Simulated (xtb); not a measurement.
I$_{3}$Zr (SMILES [I][Zr]([I])[I]), doublet, geometry from GFN2-xTB (such geometries of metal compounds can be far from the true shape) (the multiplicity is a formal guess).

xtb was given this input:
```
$ xtb mol.xyz --gfn 1 --uhf 1 --alpb acetone --json

# file mol.xyz
4

Zr    -0.36838690     0.35251267     0.73412604
I     -1.91094093    -1.65624311    -0.43739609
I      0.06579663     2.21046464    -1.30217845
I      2.12317215    -0.82026883     1.18551715
```

Problem. What does this run give for the dipole moment, partial charges in atom order, total energy?

Solution. 
```json
{
  "dipole_moment": "7.01 D",
  "partial_charges_in_atom_order": "Zr1 0.66, I2 -0.22, I3 -0.22, I4 -0.22",
  "total_energy": "-13.3347 Eh"
}
```
